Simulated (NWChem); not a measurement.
System: Al2Br2F4; SMILES of its parts [F][Al]([F])[Br].[F][Al]([F])[Br]

The following NWChem deck was run.

```
start job
memory heap 200 mb stack 900 mb global 1100 mb
geometry units angstroms
  Al     1.558915     0.013205    -0.015135
  Al    -1.558986    -0.013296    -0.002380
  Br    -0.015857     1.816105     0.001055
  F      2.273309     0.028894     1.462616
  F      2.261396     0.013566    -1.481188
  Br     0.015942    -1.815996     0.019838
  F     -2.261396    -0.013566     1.481188
  F     -2.273342    -0.024977    -1.462636
end
basis spherical
  * library def2-svp
end
dft
  xc pbe0
  iterations 150
end
driver
  maxiter 120
end
task dft optimize
task dft freq
```

Parts of the log:

```
             Northwest Computational Chemistry Package (NWChem) 7.3.0
             --------------------------------------------------------

 C2  symmetry detected

                             Geometry "geometry" -> ""
                             -------------------------

 Output coordinates in angstroms (scale by  1.889725989 to convert to a.u.)

  No.       Tag          Charge          X              Y              Z
 ---- ---------------- ---------- -------------- -------------- --------------
    1 Al                  13.0000     1.55896341     0.01326615    -0.01257272
    2 Al                  13.0000    -1.55896341    -0.01326615    -0.01257272
    3 Br                  35.0000    -0.01587938     1.81607488     0.00663170
    4 F                    9.0000     2.26737130     0.02125278     1.46811891
    5 F                    9.0000     2.26738778     0.01929426    -1.47574824
    6 Br                  35.0000     0.01587938    -1.81607488     0.00663170
    7 F                    9.0000    -2.26737130    -0.02125278     1.46811891
    8 F                    9.0000    -2.26738778    -0.01929426    -1.47574824

 Effective nuclear repulsion energy (a.u.)    1294.8745316461

      Symmetry information
      --------------------

 Group name             C2
 Group number              4
 Group order               2
 No. of unique centers     4

                                Z-matrix (autoz)
                                --------

 Units are Angstrom for bonds and degrees for angles

      Type          Name      I     J     K     L     M      Value
      ----------- --------  ----- ----- ----- ----- ----- ----------
    1 Stretch                  1     3                       2.39387
    2 Stretch                  1     4                       1.64145
    3 Stretch                  1     5                       1.62566
    4 Stretch                  1     6                       2.39332
    5 Stretch                  2     3                       2.39332
    6 Stretch                  2     6                       2.39387
    7 Stretch                  2     7                       1.64145
    8 Stretch                  2     8                       1.62566
    9 Bend                     1     3     2                81.28393
   10 Bend                     1     6     2                81.28393
   11 Bend                     3     1     4               105.84387
   12 Bend                     3     1     5               106.92437
   13 Bend                     3     1     6                98.70861
   14 Bend                     3     2     6                98.70861
   15 Bend                     3     2     7               105.94636
   16 Bend                     3     2     8               106.91911
   17 Bend                     4     1     5               128.59512
   18 Bend                     4     1     6               105.94636
   19 Bend                     5     1     6               106.91911
   20 Bend                     6     2     7               105.84387
   21 Bend                     6     2     8               106.92437
   22 Bend                     7     2     8               128.59512
   23 Torsion                  1     3     2     6           0.93000
   24 Torsion                  1     3     2     7         110.26083
   25 Torsion                  1     3     2     8        -109.82804
   26 Torsion                  1     6     2     3          -0.93022
   27 Torsion                  1     6     2     7        -110.34405
   28 Torsion                  1     6     2     8         109.82360
   29 Torsion                  2     3     1     4        -110.34405
   30 Torsion                  2     3     1     5         109.82360
   31 Torsion                  2     3     1     6          -0.93022
   32 Torsion                  2     6     1     3           0.93000
   33 Torsion                  2     6     1     4         110.26083
   34 Torsion                  2     6     1     5        -109.82804

                           NWChem Geometry Optimization
                           ----------------------------

 maximum gradient threshold         (gmax) =   0.000450
 rms gradient threshold             (grms) =   0.000300
 maximum cartesian step threshold   (xmax) =   0.001800
 rms cartesian step threshold       (xrms) =   0.001200
 fixed trust radius                (trust) =   0.300000
 source of zmatrix                         =   autoz

          -------------------
          Energy Minimization
          -------------------

 Using diagonal initial Hessian
 Scaling for Hessian diagonals: bonds = 1.00  angles = 0.25  torsions = 0.10

          --------
          Step   0

                                 NWChem DFT Module
                                 -----------------

 Summary of "ao basis" -> "ao basis" (spherical)
 ------------------------------------------------------------------------------
       Tag                 Description            Shells   Functions and Types
 ---------------- ------------------------------  ------  ---------------------
 Al                         def2-svp                 8       18   4s3p1d
 Br                         def2-svp                12       32   5s4p3d
 F                          def2-svp                 6       14   3s2p1d

      Symmetry analysis of basis
      --------------------------

        a          78
        b          78

            General Information
            -------------------
          SCF calculation type: DFT
          Wavefunction type:  closed shell.
          No. of atoms     :     8
          No. of electrons :   132
           Alpha electrons :    66
            Beta electrons :    66
          Charge           :     0
          Spin multiplicity:     1
          Use of symmetry is: on ; symmetry adaption is: on
          Maximum number of iterations: 150
          AO basis - number of functions:   156
                     number of shells:    64
          Convergence on energy requested:  1.00D-06
          Convergence on density requested:  1.00D-05
          Convergence on gradient requested:  5.00D-04

[...]

      ----------------------
      Optimization converged
      ----------------------

  Step       Energy      Delta E   Gmax     Grms     Xrms     Xmax
  ---- ---------------- -------- -------- -------- -------- --------
@    4   -6030.72411795 -1.1D-07  0.00006  0.00002  0.00042  0.00115
                                     ok       ok       ok       ok

                                Z-matrix (autoz)
                                --------

 Units are Angstrom for bonds and degrees for angles

[...]

 Rotational Constants
 --------------------
 A=   0.025352 cm-1  (  0.036475 K)
 B=   0.022374 cm-1  (  0.032190 K)
 C=   0.015301 cm-1  (  0.022015 K)

 Temperature                      =   298.15K
 frequency scaling parameter      =   1.0000

 Zero-Point correction to Energy  =    8.913 kcal/mol  (  0.014204 au)
 Thermal correction to Energy     =   16.008 kcal/mol  (  0.025510 au)
 Thermal correction to Enthalpy   =   16.600 kcal/mol  (  0.026454 au)

 Total Entropy                    =  109.730 cal/mol-K
   - Translational                =   42.870 cal/mol-K (mol. weight = 289.7897)
   - Rotational                   =   30.206 cal/mol-K (symmetry #  =        2)
   - Vibrational                  =   36.653 cal/mol-K

 Cv (constant volume heat capacity) =   33.602 cal/mol-K
   - Translational                  =    2.979 cal/mol-K
   - Rotational                     =    2.979 cal/mol-K
   - Vibrational                    =   27.643 cal/mol-K

[normal modes left out]

 ----------------------------------------------------------------------------
 Normal Eigenvalue ||           Projected Infra Red Intensities
  Mode   [cm**-1]  || [atomic units] [(debye/angs)**2] [(KM/mol)] [arbitrary]
 ------ ---------- || -------------- ----------------- ---------- -----------
    1        0.000 ||    0.000000           0.000         0.000       0.000
    2        0.000 ||    0.000000           0.000         0.000       0.000
    3        0.000 ||    0.000000           0.000         0.000       0.000
    4        0.000 ||    0.000000           0.000         0.000       0.000
    5        0.000 ||    0.000000           0.000         0.000       0.000
    6        0.000 ||    0.000000           0.000         0.000       0.000
    7       21.005 ||    0.001646           0.038         1.605       0.380
    8      100.999 ||    0.000000           0.000         0.000       0.000
    9      112.640 ||    0.000000           0.000         0.000       0.000
   10      115.517 ||    0.000000           0.000         0.000       0.000
   11      145.033 ||    0.000000           0.000         0.000       0.000
   12      163.135 ||    0.020778           0.479        20.256       4.802
   13      168.282 ||    0.008345           0.193         8.135       1.928
   14      181.196 ||    0.000000           0.000         0.000       0.000
   15      185.413 ||    0.024052           0.555        23.447       5.558
   16      205.828 ||    0.000000           0.000         0.000       0.000
   17      245.050 ||    0.000000           0.000         0.000       0.000
   18      310.416 ||    0.184968           4.267       180.316      42.746
   19      330.461 ||    0.000001           0.000         0.001       0.000
   20      414.728 ||    0.312997           7.221       305.125      72.334
   21      784.861 ||    0.275766           6.362       268.831      63.730
   22      799.586 ||    0.000003           0.000         0.002       0.001
   23      975.261 ||    0.000003           0.000         0.003       0.001
   24      978.397 ||    0.209950           4.844       204.669      48.520
 ----------------------------------------------------------------------------
```

Level: PBE0/def2-SVP. This build's default masses of Se (78.918 u) and Br (79.917 u) are each other's, which moves their modes by up to 0.6 %. The printed entropy takes a lower symmetry number than the molecule has.
